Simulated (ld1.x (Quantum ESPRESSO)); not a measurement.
# PBE PAW dataset for zirconium, scalar-relativistic all-electron reference.

ld1.x (Quantum ESPRESSO) 7.5 input, shortened:

```
&input
   title='Zr', zed=40., rel=1, dft='PBE', iswitch=3,
   config='[Kr] 4d2 4f-2 5s1 5p0'
 /
 &inputp
   pseudotype=3, lpaw=.true., tm=.true., lloc=-1, rcloc=3.10,
   nlcc=.true., new_core_ps=.true.,
   which_augfun='BESSEL', rmatch_augfun=2.05
 /
7
5S  1  0   1.00   0.00  2.15  2.55  0.0
5S  1  0   0.00  -0.05  2.15  2.55  0.0
5P  2  1   0.00   0.00  2.45  3.20  0.0
5P  2  1   0.00   4.50  2.45  3.20  0.0
4D  3  2   2.00   0.00  2.60  2.80  0.0
4D  3  2   0.00   0.75  2.60  2.80  0.0
4F  4  3  -2.00   0.50  2.30  2.85  0.0
 &test
   configts(1)='4d2 5s1 5p0'
 /
```

All-electron outer shells of the reference configuration (PBE, scalar-relativistic, ld1.x):

| shell | level (eV) | outermost node (bohr) | outermost maximum (bohr) |
| --- | --- | --- | --- |
| 4p | -39.14 | 0.56 | 1.17 |
| 4d | -9.98 | 0.58 | 1.59 |
| 5s | -9.94 | 1.46 | 3.00 |
| 5p | -6.26 | 1.68 | 3.71 |

(1) Does this generation succeed?

Answers

(1) No. ld1.x (Quantum ESPRESSO) 7.5 stopped with "run_pseudo: Errors in PS-KS equation": the pseudo-atom solver did not find the valence states with the expected number of nodes, which is the usual sign of a ghost state. Before that it printed "Warning: n=1, l=0 expected 0 nodes, found 1".

Cost: the calculation behind this lasted 0.8 s of wall time on one thread (processor not recorded).
